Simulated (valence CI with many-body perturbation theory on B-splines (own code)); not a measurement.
Values are calculated unless marked as measured or tabulated.
## Hyperfine factors and g values of Mc LXVII

Level of theory: relativistic CI+MBPT: three valence electrons over a frozen Dirac-Fock core [Kr] 4d10, radial functions for each j: 8 s, 8 p, 9 d, 9 f, 6 g, 3 h, 2 i, with the one-electron correlation potential Σ1 (screened to all orders), the two-electron term Σ2, the three-electron term Σ3, Breit, model QED; selected single and double excitations, second order for the rest, scaled by the run's own slope (own B-spline code, finite nucleus).

The last digits are not significant, and no measured levels were compared; by estimate large intervals hold to a few tenths of a per cent, small ones and those within an open d or f shell to about a per cent. Core correlation moves these levels by up to 13000 cm⁻¹, and in measured spectra 5 to 20 % of such shifts remained as error; rates that hang on mixing are uncertain with them. Only levels of the ground parity were solved; by the run's estimate the other parity begins above the list, which can be wrong where configurations are misplaced. The start configuration was taken from a lighter ion of the sequence.

A/g_I is the dipole constant over the nuclear g factor μ/I (μ in nuclear magnetons, uniformly magnetised nucleus), B/Q the quadrupole constant per barn. Both hold the static response of the core; the bare values leave it out. Large factors of s and p1/2 electrons are usually good to 5 to 10 %; those of open d and f shells near neutrality can be off by tens of per cent, and small factors of p3/2, d and f electrons come from cancelling terms and can be off by a factor of two or in sign, in half-filled shells by more. B is blank for J = 1/2, where it vanishes, and for nearly pure S terms. Energies count from the lowest level.

Levels are named by their leading jj configuration (3d3/2^4 stands for four electrons in 3d with j = 3/2), which in mixed levels can hold well under half, so a name can repeat and another be missing. Letters in brackets count levels of one name in rising energy.

```tsv
Level	E (cm⁻¹)	g	A/g_I (MHz)	A/g_I bare	B/Q (MHz/b)	B/Q bare
(4f5/2^3) J=9/2	0	0.823	33100	32900	2260	2040
(4f5/2^3) J=3/2	86388	0.818	33200	33000	-1200	-1070
(4f5/2^3) J=5/2	143640	0.818	33200	32900	1370	1250
(4f5/2^2 4f7/2) J=11/2 [a]	396950	0.975	24600	25300	11000	9510
(4f5/2^2 4f7/2) J=9/2 [a]	438980	0.981	24700	25600	-10300	-9250
(4f5/2^2 4f7/2) J=13/2	472480	0.983	24500	25400	41400	36400
(4f5/2^2 4f7/2) J=5/2 [a]	474550	1.001	22900	23700	-22600	-20200
(4f5/2^2 4f7/2) J=7/2 [a]	477770	0.975	24900	25800	-26000	-23100
(4f5/2^2 4f7/2) J=3/2 [a]	478070	1.220	11500	13800	-14000	-12800
(4f5/2^2 4f7/2) J=15/2	510010	0.995	24100	25200	70100	61600
(4f5/2^2 4f7/2) J=7/2 [b]	520540	1.063	19300	20500	10500	8830
(4f5/2^2 4f7/2) J=5/2 [b]	541240	1.065	19900	21300	26800	24000
(4f5/2^2 4f7/2) J=1/2	541890	0.204	71700	68800		
(4f5/2^2 4f7/2) J=3/2 [b]	542600	1.025	22600	23900	8560	7820
(4f5/2^2 4f7/2) J=11/2 [b]	544280	1.023	22100	23200	27100	23200
(4f5/2^2 4f7/2) J=9/2 [b]	582580	1.041	21000	22200	31800	27800
(4f5/2^2 4f7/2) J=7/2 [c]	719500	1.159	15000	17000	67400	59400
(4f5/2 4f7/2^2) J=13/2 [a]	824690	1.058	19500	20600	23000	20000
(4f5/2 4f7/2^2) J=9/2 [a]	871660	1.062	20000	21400	-16600	-14400
(4f5/2 4f7/2^2) J=15/2	882910	1.068	19400	20800	47200	41200
(4f5/2 4f7/2^2) J=11/2 [a]	884010	1.097	17300	18700	3200	2220
(4f5/2 4f7/2^2) J=7/2 [a]	887850	1.073	18700	19900	-25400	-22500
(4f5/2 4f7/2^2) J=3/2 [a]	900500	1.296	5340	7680	-4620	-3840
(4f5/2 4f7/2^2) J=9/2 [b]	926300	1.115	16000	17300	15500	13400
(4f5/2 4f7/2^2) J=5/2 [a]	926740	1.160	14100	15900	-28000	-24900
(4f5/2 4f7/2^2) J=1/2	948340	0.434	56200	54000		
(4f5/2 4f7/2^2) J=11/2 [b]	949640	1.066	19900	21300	8990	7850
(4f5/2 4f7/2^2) J=13/2 [b]	952400	1.041	21000	22200	33700	30000
(4f5/2 4f7/2^2) J=17/2	961390	1.047	20500	21700	88600	78100
(4f5/2 4f7/2^2) J=3/2 [b]	973520	0.993	23800	24700	22400	19500
(4f5/2 4f7/2^2) J=5/2 [b]	987460	0.957	26600	27500	-2110	-1500
(4f5/2 4f7/2^2) J=7/2 [b]	1001900	1.226	8430	10100	56400	49600
(4f5/2 4f7/2^2) J=9/2 [c]	1037500	1.046	21300	22700	15700	14100
(4f5/2 4f7/2^2) J=7/2 [c]	1071600	1.023	23200	24500	18000	15900
(4f5/2 4f7/2^2) J=5/2 [c]	1177400	0.927	29000	29900	58700	51700
(4f7/2^3) J=15/2	1274800	1.109	16100	17400	36000	31400
(4f7/2^3) J=9/2	1317200	1.122	15800	17300	-18900	-16400
(4f7/2^3) J=11/2	1346200	1.123	15800	17200	6130	5390
(4f7/2^3) J=3/2	1353900	1.111	16000	17300	-26800	-23300
(4f7/2^3) J=5/2	1441600	1.074	17500	18400	44500	38800
```

Run time: the calculation behind this needed 78 s (wall time) on one thread of Intel Xeon at 2.3 GHz. The host was shared with other jobs, which can slow a run.
